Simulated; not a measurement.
Reactions of `[SiH3]OB(S)Cl`.

Program: an electronic-structure code. Geometries: PBE0-D4/def2-TZVP. ΔE: electronic, gas phase. CCSD(T)/CBS is the MP2 limit (def2-TZVPP, def2-QZVPP) plus CCSD(T) − MP2 in def2-TZVPP, frozen cores. This one scheme is used for every species, atoms too. Functionals use def2-TZVPP. No spin–orbit coupling; open shells (•) take unrestricted orbitals. Spin–orbit coupling would lower the free atoms: a little for B, Cl, O, S, Si. Elements past krypton have def2 core potentials. For As, Au, Br outer-core shells are correlated without core-valence functions, so the limit isn't a true one: a few kJ/mol of doubt a bond, and 10 to 20 or more in all where bonds break to atoms. Scalar relativity is left out up to krypton. Each species was taken in one conformer, which may not be the lowest.

```json
{"reaction": "`[SiH3]OB(S)Cl` + HBr → `SB(Cl)Br` + `O[SiH3]`", "B2PLYP (kcal/mol)": "13.2", "CCSD/CBS(def2) (kcal/mol)": "13.1", "r2SCAN-D4 (kcal/mol)": "12.8", "CCSD(T)/CBS(def2) (kcal/mol)": "12.5"}
{"reaction": "`[SiH3]OB(S)Cl` → B• + Cl• + 4 H• + O• + S• + Si•", "B2PLYP (kcal/mol)": "755.9", "CCSD/CBS(def2) (kcal/mol)": "753.7", "r2SCAN-D4 (kcal/mol)": "772.1", "CCSD(T)/CBS(def2) (kcal/mol)": "765.8"}
{"reaction": "`[SiH3]OB(S)Cl` + `S=C[SiH2]S` → `S=CB(S)Cl` + `[SiH3]O[SiH2]S`", "B2PLYP (kcal/mol)": "-0.9", "CCSD/CBS(def2) (kcal/mol)": "-1.0", "r2SCAN-D4 (kcal/mol)": "-0.7", "CCSD(T)/CBS(def2) (kcal/mol)": "-1.1"}
{"reaction": "`[SiH3]OB(S)Cl` + H₂S → `SB(S)Cl` + `O[SiH3]`", "B2PLYP (kcal/mol)": "13.9", "CCSD/CBS(def2) (kcal/mol)": "14.3", "r2SCAN-D4 (kcal/mol)": "12.9", "CCSD(T)/CBS(def2) (kcal/mol)": "13.5"}
{"reaction": "`[SiH3]OB(S)Cl` + H₂O → `OB(Cl)O[SiH3]` + H₂S", "B2PLYP (kcal/mol)": "-17.2", "CCSD/CBS(def2) (kcal/mol)": "-16.2", "r2SCAN-D4 (kcal/mol)": "-16.1", "CCSD(T)/CBS(def2) (kcal/mol)": "-15.2"}
{"reaction": "`[SiH3]OB(S)Cl` + H₂ → `[SiH3]OBS` + HCl", "B2PLYP (kcal/mol)": "14.6", "CCSD/CBS(def2) (kcal/mol)": "14.1", "r2SCAN-D4 (kcal/mol)": "17.1", "CCSD(T)/CBS(def2) (kcal/mol)": "15.3"}
{"reaction": "`[SiH3]OB(S)Cl` + `C=C[Si](N)(N)F` → `NB(S)Cl` + `C=C[Si](N)(F)O[SiH3]`", "B2PLYP (kcal/mol)": "-11.2", "CCSD/CBS(def2) (kcal/mol)": "-11.6", "r2SCAN-D4 (kcal/mol)": "-10.9", "CCSD(T)/CBS(def2) (kcal/mol)": "-11.2"}
{"reaction": "`[SiH3]OB(S)Cl` + `N[SiH](N)O[SiH3]` → `[SiH3]OB(S)O[SiH3]` + `N[SiH](N)Cl`", "B2PLYP (kcal/mol)": "-4.2", "CCSD/CBS(def2) (kcal/mol)": "-4.6", "r2SCAN-D4 (kcal/mol)": "-4.6", "CCSD(T)/CBS(def2) (kcal/mol)": "-4.3"}
{"reaction": "`[SiH3]OB(S)Cl` + `C[O][Au]` → `COB(S)O[SiH3]` + `[Cl][Au]`", "B2PLYP (kcal/mol)": "-40.2", "CCSD/CBS(def2) (kcal/mol)": "-44.2", "r2SCAN-D4 (kcal/mol)": "-37.5", "CCSD(T)/CBS(def2) (kcal/mol)": "-41.6"}
{"reaction": "`[SiH3]OB(S)Cl` + `C[SiH]([SiH3])[AsH2]` → `CB(Cl)O[SiH3]` + `[SiH3][SiH](S)[AsH2]`", "B2PLYP (kcal/mol)": "-2.6", "CCSD/CBS(def2) (kcal/mol)": "-3.4", "r2SCAN-D4 (kcal/mol)": "-2.5", "CCSD(T)/CBS(def2) (kcal/mol)": "-3.1"}
```

Largest T1 diagnostic: 0.033, for `C[O][Au]`, so its coupled-cluster energy is less sure.

Wall-clock times of runs on species here (2 to 15 atoms): PBE0-D4/def2-TZVPP single point (26 runs), 0.05 to 5.5 s each on 2 to 4 threads, plus one NVIDIA H100 GPU for 5 of the runs; r2SCAN-D4/def2-TZVPP single point (26 runs), 0.2 to 8 s each on 2 to 4 threads, plus one NVIDIA H100 GPU for 5 of the runs; CCSD(T)/def2-QZVPP single point (7 runs), 0.15 to 24 s each on 2 threads, plus one NVIDIA H100 GPU for 2 of the runs; MP2/def2-QZVPP single point (19 runs), 3.1 to 31 s each on 2 to 4 threads, plus one NVIDIA H100 GPU for 5 of the runs; PBE0-D4/def2-TZVP relaxation (26 runs), 0.15 s to 2.5 min each on 2 to 4 threads, plus one NVIDIA H100 GPU for 5 of the runs; PBE0-D4/def2-TZVP vibrational analysis (19 runs), 0.15 s to 2.7 min each on 2 to 4 threads. They ran on various AMD EPYC, Arm Neoverse and Intel Xeon processors (where recorded). Some hosts and some GPUs were shared with other jobs. The program was a development build.
